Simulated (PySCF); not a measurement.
## Charge on either side of a bond

C₃H₁₂FNSi₂.
SMILES with atom numbers: `[CH3:1][NH:2][CH2:3][C@@H:4]([SiH3:5])[SiH2:6][F:7]` (hydrogens: H8, H9, H10 on C1; H11 on N2; H12, H13 on C3; H14 on C4; H15, H16, H17 on Si5; H18, H19 on Si6)

Structure used (GFN2-xTB), in Å, numbered top down from 1:
```
atom  x, y, z in Å
C1     2.5380   -0.7839    0.5783
N2     1.2807   -0.6877   -0.1344
C3     0.5836    0.5744    0.0394
C4    -0.8283    0.3723   -0.4962
Si5   -1.2662   -1.4240   -0.0058
Si6   -2.0301    1.7006    0.0966
F7    -1.3741    3.1457   -0.2249
H8     2.3403   -0.7136    1.6482
H9     2.9938   -1.7509    0.3722
H10    3.2495    0.0083    0.3051
H11    1.4380   -0.8456   -1.1256
H12    1.0981    1.4242   -0.4385
H13    0.5467    0.7754    1.1145
H14   -0.7896    0.4092   -1.5899
H15   -2.7338   -1.5372   -0.0894
H16   -0.7130   -2.4036   -0.9388
H17   -0.8763   -1.6851    1.3752
H18   -2.1882    1.7189    1.5438
H19   -3.2790    1.7119   -0.6492
```

Atomic charges (e) from the PBE0/pcSseg-1 density (PySCF):

```
atom  Mulliken      IAO  Hirshfeld  ESP-fitted
  C1   -0.1006  -0.3066    -0.0675     -0.3967
  N2   -0.5560  -0.3886    -0.1242     -0.3190
  C3   +0.0072  -0.1373    -0.0256     -0.0055
  C4   -0.8563  -0.6870    -0.2040     -0.4258
 Si5   +0.5563  +0.6033    +0.2780     +0.3011
 Si6   +0.9599  +1.0850    +0.4191     +0.6251
  F7   -0.4411  -0.5483    -0.2174     -0.3273
  H8   +0.1165  +0.1460    +0.0461     +0.1537
  H9   +0.1193  +0.1510    +0.0493     +0.1464
 H10   +0.0947  +0.1158    +0.0331     +0.1206
 H11   +0.1874  +0.2419    +0.1138     +0.2936
 H12   +0.1291  +0.1218    +0.0335     +0.0690
 H13   +0.1253  +0.1311    +0.0413     +0.1094
 H14   +0.1717  +0.1521    +0.0401     +0.1624
 H15   -0.1176  -0.1532    -0.1003     -0.1245
 H16   -0.0851  -0.1171    -0.0829     -0.1020
 H17   -0.0740  -0.1190    -0.0801     -0.0681
 H18   -0.1222  -0.1487    -0.0766     -0.1049
 H19   -0.1146  -0.1424    -0.0759     -0.1075
```

Question: Cut each of the bonds C1–N2, N2–C3, C3–C4, Si5–C4 and Si6–C4 in turn and sum the charges on the side of the atom named first.

Answer: In e; the other side holds the opposite charge:

```json
{"bond cut": "C1–N2", "piece": "CH3", "atoms": "4", "Mulliken": "+0.230", "IAO": "+0.106", "Hirshfeld": "+0.061", "ESP-fitted": "+0.024"}
{"bond cut": "N2–C3", "piece": "CH4N", "atoms": "6", "Mulliken": "-0.139", "IAO": "-0.040", "Hirshfeld": "+0.051", "ESP-fitted": "-0.001"}
{"bond cut": "C3–C4", "piece": "C2H6N", "atoms": "9", "Mulliken": "+0.123", "IAO": "+0.075", "Hirshfeld": "+0.100", "ESP-fitted": "+0.172"}
{"bond cut": "Si5–C4", "piece": "SiH3", "atoms": "4", "Mulliken": "+0.280", "IAO": "+0.214", "Hirshfeld": "+0.015", "ESP-fitted": "+0.006"}
{"bond cut": "Si6–C4", "piece": "SiFH2", "atoms": "4", "Mulliken": "+0.282", "IAO": "+0.246", "Hirshfeld": "+0.049", "ESP-fitted": "+0.085"}
```

Extremes among these pieces. Mulliken: lowest CH4N at N2, highest SiFH2 at Si6; IAO: lowest CH4N at N2, highest SiFH2 at Si6; Hirshfeld: lowest SiH3 at Si5, highest C2H6N at C3; ESP-fitted: lowest CH4N at N2, highest C2H6N at C3.

Question: Do the schemes agree better on the pieces than on the single atoms at the cuts?

Answer: The spread between schemes averages 0.200 e for the pieces and 0.379 e for the atoms named first; it is smaller for the piece at 5 of the 5 cuts. On average they agree better on the pieces. The sign differs between schemes (beyond ±0.03 e) for CH4N at N2.

Geometry: GFN2-xTB, one conformer, isolated molecule.

Run time: the PBE0/pcSseg-1 NMR shielding run behind this (19 atoms in its input) took 73 s on one thread of Arm Neoverse N1, with a peak memory of 0.86 GiB. The host was shared with other jobs, which can slow a run.
